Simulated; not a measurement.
Computed with an electronic-structure code on PBE0-D4/def2-TZVP structures; ΔE is electronic, products minus reactants. CCSD(T)/CBS is the MP2 limit (def2-TZVPP, def2-QZVPP) plus CCSD(T) − MP2 in def2-TZVPP, frozen cores. This one scheme is used for every species. DFT in def2-TZVPP. B3LYP here is the variant with VWN-RPA as its local correlation; programs differ in this. One conformer a species, not always the lowest.

`FC(C=S)N[SiH3]` + `C=N` → `C=NC(F)N[SiH3]` + `C=S`  (substitution at a C–C bond)

```
          level  ΔE (kJ/mol)
         PBE-D4          3.0
      r2SCAN-D4          0.8
        ωB97M-V         -0.1
            PBE          1.6
         r2SCAN          0.5
          B3LYP         -1.6
CCSD/def2-TZVPP          0.3
 MP2/def2-QZVPP          3.8
```

(1) What does CCSD(T)/CBS give? (Best estimate.)

Largest T1 diagnostic among the species: 0.016.

Results:

(1) Computed: +1.5 kJ/mol. The listed levels differ from it by 1.5, -0.7, -1.6, 0.1, -1.0, -3.1, -1.2, 2.3 kJ/mol.

In def2-TZVPP, CCSD(T) changes the Hartree–Fock value by +5.7 kJ/mol (the triples alone add +0.4 kJ/mol) and MP2 changes it by +8.3 kJ/mol.

CCSD(T)/CBS has its own doubt, a few kJ/mol and more with outer-core shells, so smaller differences from it don't rank the levels.

Wall times of runs on species here (4 to 13 atoms): PBE0-D4/def2-TZVPP single point (4 runs), 0.6 to 3.3 s each on 2 threads, plus one NVIDIA H100 GPU for 2 of the runs; CCSD(T)/def2-QZVPP single point (2 runs), 19 to 21 s each on 2 threads. They ran on AMD EPYC 7R13 or Arm Neoverse V1 (where recorded). Some hosts and some GPUs were shared, so the times are rough. The program was a development build.
